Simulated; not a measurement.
Ionisation of neutral bohrium, [Rn] 5f14 6d5 7s2, to [Rn] 5f14 6d4 7s2 as the strength of local exchange is varied. All-electron calculation, scalar-relativistic Kohn-Sham, Slater X-alpha exchange (alpha = 2/3 is LDA exchange), no correlation, spin-polarised, spherical densities, finite nucleus; open shells are filled with parallel spins first (spin-orbit coupling, left out, can overturn this in heavy ions); Fermi nuclear charge, rms radius 5.97 fm (estimated from 0.836 A^(1/3) + 0.57 fm). Program: a radial shooting solver on a logarithmic mesh with Libxc functionals.

alpha	E(Bh) (hartree)	exchange (hartree)	IE (eV)	-e of the level emptied (eV)	<r> of it (bohr)
0.595	-41384.1070	-529.4691	7.791	3.806 (6d)	2.251
0.598	-41386.8071	-532.1754	7.829	3.838 (6d)	2.249
0.608	-41395.8090	-541.1993	7.953	3.946 (6d)	2.241
0.631	-41416.5211	-561.9698	8.244	4.198 (6d)	2.224
0.667	-41448.9621	-594.5234	8.706	4.603 (6d)	2.197
0.723	-41499.4794	-645.2674	9.447	5.257 (6d)	2.159
0.81	-41578.0905	-724.3550	10.648	6.331 (6d)	2.103
0.933	-41689.4979	-836.6939	12.446	7.962 (6d)	2.033

NIST Atomic Spectra Database: 7.7 +/- 0.5 eV (semi-empirical). The central value is not met in this range of alpha. Open shells are spherical and high-spin; term and fine-structure splittings are not resolved. Spin-orbit splitting is averaged out at the scalar-relativistic level.

Cost: 16 timed runs behind this needed 0.44 to 0.47 s of wall time each (median 0.45 s), on one thread (processor not recorded).
